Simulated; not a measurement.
Tl14+, configuration [Kr] 4d10 4f14 5p5 5d2 (not the ground configuration).

All-electron calculation, scalar-relativistic Kohn-Sham, SOGGA, spin-polarised, spherical densities, finite nucleus; open shells are filled with parallel spins first (spin-orbit coupling, left out, can overturn this in heavy ions); Fermi nuclear charge, rms radius 5.4759 fm. Program: a radial shooting solver on a logarithmic mesh with Libxc functionals.

Energy parts (eV):
total: -548664.06
kinetic: 617694.97
electron-nucleus: -1348915.15
Hartree: 192392.70
exchange-correlation: -9836.58

Orbitals (lengths in bohr, moments of r in powers of bohr):
| orbital | occ. | eigenvalue (eV) | <r^2> |
|---|---|---|---|
| 1s up | 1 | -85845.04 | 0.0003692 |
| 1s down | 1 | -85844.84 | 0.0003692 |
| 2s up | 1 | -15525.39 | 0.005608 |
| 2s down | 1 | -15524.94 | 0.005608 |
| 2p up | 3 | -13401.35 | 0.004755 |
| 2p down | 3 | -13400.90 | 0.004755 |
| 3s up | 1 | -3922.645 | 0.03608 |
| 3s down | 1 | -3922.364 | 0.03608 |
| 3p up | 3 | -3310.879 | 0.03726 |
| 3p down | 3 | -3310.568 | 0.03725 |
| 3d up | 5 | -2675.881 | 0.03084 |
| 3d down | 5 | -2675.481 | 0.03084 |
| 4s up | 1 | -1093.796 | 0.1725 |
| 4s down | 1 | -1093.225 | 0.1724 |
| 4p up | 3 | -892.6408 | 0.1969 |
| 4p down | 3 | -892.0491 | 0.1967 |
| 4d up | 5 | -656.4751 | 0.2202 |
| 4d down | 5 | -655.7561 | 0.2197 |
| 4f up | 7 | -394.4337 | 0.2469 |
| 4f down | 7 | -393.4926 | 0.2447 |
| 5s up | 0 | -395.0368 | 0.7600 |
| 5s down | 0 | -390.9651 | 0.7552 |
| 5p up | 3 | -332.8123 | 0.9176 |
| 5p down | 2 | -328.2759 | 0.9147 |
| 5d up | 2 | -256.4025 | 1.191 |
| 5d down | 0 | -251.7138 | 1.196 |
| 5f up | 0 | -178.6989 | 1.779 |
| 5f down | 0 | -174.6085 | 1.816 |
| 6p up | 0 | -175.4479 | 3.000 |
| 6p down | 0 | -173.0314 | 3.028 |
| 6d up | 0 | -143.6226 | 3.882 |
| 6d down | 0 | -141.4500 | 3.930 |

The highest occupied level is 5d up at -256.40 eV. The configuration is held as typed, so some empty levels lie below it. Spin moment in Bohr magnetons: 3. The spin density at the nucleus is -2.340 e/bohr^3 (1s -3.829, 2s -2.409, 3s 1.036, 4s 2.862). Summed over all electrons, <r^2> = 14.78 bohr^2, which gives a Langevin (diamagnetic) susceptibility term of -11.7 x 10^-6 cm^3/mol. The electron density at the nucleus is 2.712e+06 e/bohr^3 (large components only). The density falls to 0.001 e/bohr^3 at r = 2.12 bohr.

Timing: the run behind this took 0.3 s on one thread (processor not recorded).
